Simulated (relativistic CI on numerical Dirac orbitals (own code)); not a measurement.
## Level scheme of Cm V

Calculated at this level of theory: Dirac-Coulomb-Breit CI, KLI orbitals optimised for each configuration, model QED, valence Slater integrals scaled by 0.85, P86 correlation energy added to each configuration (own radial code, finite nucleus).

Configuration list (outside the closed core [Rn]): 5f6, 5f5.6d, 5f5.7s, 5f5.7d, 5f5.8s, 5f5.9s, 5f4.7s2, 5f3.6d.7s2, 5f3.7s2.7d, 5f3.7s2.8s, 5f3.7s2.9s. Double excitations out of closed p, d and f shells are left out; levels of such configurations are missing from the list, as are those of other unlisted configurations, and high levels can miss mixing partners.

The lowest level is 5f6 7F_0, with 45 % of that term; Hund's rules for 5f6 give 7F with J = 0, in agreement.

```csv
No.,Configuration,Term,J,E (eV),%,Next component (%),Landé g,Lifetime (s)
1,5f6,7F,0,0.0000,45,40 5D,,
2,5f6,7F,1,0.4211,64,31 5D,1.497,3.56e-01
3,5f6,7F,2,0.8213,78,18 5D,1.483,3.16e-01
4,5f6,7F,3,1.1648,84,8 5D,1.472,4.83e-01
5,5f6,7F,4,1.4574,84,6 5G,1.463,8.78e-01
6,5f6,7F,5,1.6952,79,13 5G,1.451,2.18e+00
7,5f6,7F,0,1.8330,47,34 3P,,1.50e-02
8,5f6,7F,6,1.8362,63,26 5G,1.415,2.01e+01
9,5f6,5D,1,2.5285,46,29 7F,1.446,1.69e-02
10,5f6,5L,6,2.7508,40,25 3K,0.905,1.53e-01
11,5f6,5D,2,3.1786,68,12 7F,1.415,2.11e-02
12,5f6,5G,2,3.2358,44,32 3F,0.646,2.95e-02
13,5f6,5H,3,3.3698,32,29 5G,0.825,3.08e-02
14,5f6,5L,7,3.3711,62,18 3K,0.976,1.55e-01
15,5f6,5H,5,3.4307,26,18 5G,1.064,3.34e-02
16,5f6,5H,4,3.5095,33,26 5G,0.972,3.19e-02
17,5f6,5L,6,3.5538,28,17 5H,1.089,3.69e-02
18,5f6,5D,3,3.7294,55,22 5F,1.332,5.46e-02
19,5f6,5L,8,3.7522,70,9 3K,1.049,6.65e-01
20,5f6,5L,10,3.9137,52,29 3M,1.128,
21,5f6,5L,9,3.9881,73,15 3M,1.112,2.89e+00
22,5f6,5G,4,4.0028,28,24 5F,1.169,1.45e-01
23,5f6,5D,0,4.0887,53,25 3P,,1.16e-02
24,5f6,5G,2,4.1373,30,17 3D,1.054,2.52e-02
25,5f6,5H,7,4.1728,41,26 5I,1.163,8.79e-02
26,5f6,5K,5,4.1846,22,20 5G,1.047,6.30e-02
27,5f6,5G,3,4.1929,50,19 5D,1.066,2.14e-02
28,5f6,5H,3,4.3256,38,12 5F,0.958,1.79e-02
29,5f6,5I,4,4.3405,36,20 3H,0.904,5.33e-02
30,5f6,5I,6,4.3682,22,18 5K,1.118,4.04e-02
31,5f6,5I,5,4.4053,37,21 5G,1.063,3.15e-02
32,5f6,5G,4,4.4070,31,27 5H,1.028,4.09e-02
33,5f6,5K,5,4.4794,27,19 5H,1.023,3.99e-02
34,5f6,5F,1,4.5014,66,20 3D,0.322,1.23e-02
35,5f6,5D,4,4.6873,42,23 3F,1.246,1.95e-02
36,5f6,5I,8,4.7218,42,25 3K,1.137,1.65e-01
37,5f6,5H,6,4.7505,31,18 5I,1.096,7.86e-02
38,5f6,5G,2,4.7856,46,23 5F,0.779,1.88e-02
39,5f6,3O,10,4.8368,50,26 5L,1.006,9.12e-02
40,5f6,5K,7,4.8730,35,17 3K,1.101,2.66e-01
41,5f6,5K,8,4.8795,31,20 5I,1.090,1.57e-01
42,5f6,5K,6,4.8882,41,18 5I,0.993,9.19e-02
43,5f6,5H,5,4.9212,39,23 3H,1.051,5.49e-02
44,5f6,5G,3,4.9616,33,21 5D,1.022,3.35e-02
45,5f6,5P,2,5.0145,25,23 5G,1.127,7.00e-02
46,5f6,5G,6,5.0610,27,18 3I,1.060,1.78e-02
47,5f6,3P,1,5.1894,56,32 5D,1.396,1.38e-02
48,5f6,5D,3,5.2346,21,20 5P,1.214,6.83e-02
49,5f6,5H,4,5.2377,28,21 5F,1.080,3.27e-02
50,5f6,3I,5,5.2703,27,23 5F,1.093,2.43e-02
51,5f6,5H,6,5.3196,28,27 5G,1.160,3.77e-02
52,5f6,3N,9,5.3200,50,17 3M,0.986,6.76e-02
53,5f6,3M,8,5.3425,43,15 3K,1.013,5.15e-02
54,5f6,5I,7,5.3582,36,32 5K,1.113,1.47e-01
55,5f6,3O,11,5.4121,73,27 3N,1.029,1.60e-01
56,5f6,5P,1,5.4901,38,34 5D,1.606,1.76e-02
57,5f6,5G,5,5.5139,32,18 3I,1.086,4.28e-02
58,5f6,3O,12,5.5771,69,31 1Q,1.056,3.40e+01
59,5f6,5K,9,5.6027,60,18 3M,1.142,4.77e-02
60,5f6,3K,7,5.6123,28,27 5H,1.107,2.56e-02
61,5f6,3G,3,5.6291,27,24 5H,0.899,1.81e-02
62,5f6,5D,4,5.6476,42,19 3F,1.269,3.50e-02
63,5f6,3H,4,5.7967,45,22 5G,1.026,5.77e-02
64,5f6,3H,4,5.8304,22,19 5D,1.094,1.95e-02
65,5f6,5G,2,5.8357,35,15 5F,0.882,1.20e-02
66,5f6,5K,5,5.9136,17,16 5F,1.041,1.39e-02
67,5f6,3K,7,5.9166,34,20 3L,1.064,4.79e-02
68,5f6,3K,6,5.9466,47,16 5I,0.962,3.60e-02
69,5f6,5D,0,5.9699,77,12 3P,,9.90e-03
70,5f6,5G,3,5.9940,39,36 3G,0.869,3.02e-02
```

Energies count from the lowest computed level; lifetimes are radiative, by E1, M1, E2 decay to levels of this space only; some are left blank where a channel outside the calculation adds to the decay or the decay crosses a small, uncertain gap.

The mean weight of the leading LS term, summed over parents, in these 70 levels is 44 %, and that of the leading jj configuration (from the same eigenvectors) 53 %.

At this charge configurations can still be misplaced by up to about 7 % of their energy. Levels and lines within the n = 5 or 6 shells can be off by up to 10 % or somewhat more, and those that change n by about 2 %, since core polarisation is missing.

LS names give the leading component of a level, which can be under half, so a name can repeat, a term be missing and a line seem to break the LS rules.

Run time: the run behind this needed 14 s (wall time) on one thread of Intel Xeon Platinum 8488C (Sapphire Rapids). The host was shared with other jobs, which can slow a run.
